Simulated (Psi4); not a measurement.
FGa, charge +1, doublet, at a GFN2-xTB geometry (such geometries of metal compounds can be far from the true shape) (a state made from the parent by changing its charge; the spin is typed, not shown lowest).

The Psi4 input:
```
memory 2 GB

molecule mol {
1 2
Ga   -0.000000   -0.000000   -0.418933
F     0.000000    0.000000    1.442992
}

set {
  basis 6-31g*
  reference uks
}

energy('b97m-v')
print_variables()
```

Problem. Give the nuclear repulsion energy at the level B97M-V/6-31G* (Psi4).

Solution. 79.2945 Eh

Problem. Predict the <S^2> from B97M-V/6-31G*.

Solution. 0.754

Problem. Estimate the number of basis functions that B97M-V/6-31G* returns for this input.

Solution. 50

Problem. What is the computed total energy (B97M-V/6-31G*)?

Solution. -2023.6766 Eh

These values belong to the state on which the SCF converged, which isn't shown to be the lowest.
